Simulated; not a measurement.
The numbers below are computed, except where a source is named.
All-electron atom: Fl in [Rn] 5f14 6d10 7s2 7p2 (a chosen configuration; the ground configuration is not known). Code: a radial shooting solver on a logarithmic mesh with Libxc functionals. Model: scalar-relativistic Kohn-Sham, exchange-only B88, spin-polarised, spherical densities, finite nucleus; open shells are filled with parallel spins first (spin-orbit coupling, left out, can overturn this in heavy ions); Fermi nuclear charge, rms radius 6.1 fm (estimated from 0.836 A^(1/3) + 0.57 fm).

Normalised radial functions P(r) = r R(r), r in bohr:

| r | 7s up | 7s down |
|---|---|---|
| 0.0009955 | 0.0609 | 0.0627 |
| 0.001622 | 0.0718 | 0.0740 |
| 0.002642 | 0.0775 | 0.0798 |
| 0.004304 | 0.0699 | 0.0720 |
| 0.007011 | 0.0378 | 0.0390 |
| 0.01142 | -0.0244 | -0.0252 |
| 0.01861 | -0.0937 | -0.0965 |
| 0.03031 | -0.0907 | -0.0935 |
| 0.04938 | 0.0509 | 0.0525 |
| 0.08044 | 0.1438 | 0.1482 |
| 0.131 | -0.1014 | -0.1045 |
| 0.2135 | -0.1160 | -0.1195 |
| 0.3478 | 0.2765 | 0.2849 |
| 0.5665 | -0.2152 | -0.2220 |
| 0.9229 | -0.2115 | -0.2165 |
| 1.503 | 0.6615 | 0.6809 |
| 2.449 | 0.6722 | 0.6679 |
| 3.99 | 0.2130 | 0.1946 |
| 6.5 | 0.0200 | 0.0172 |
| 10.59 | 0.0003 | 0.0003 |

7s up: eigenvalue -14.898 eV, 6 radial nodes at r = 0.00965, 0.0430, 0.112, 0.242, 0.490, 1.04 bohr, <r> = 2.20 bohr, 90 % of the charge inside 3.20 bohr. 7s down: eigenvalue -14.048 eV, 6 radial nodes at r = 0.00965, 0.0430, 0.112, 0.242, 0.490, 1.04 bohr, <r> = 2.15 bohr, 90 % of the charge inside 3.11 bohr.

Timing: the calculation behind this took 0.52 s on one thread (processor not recorded).
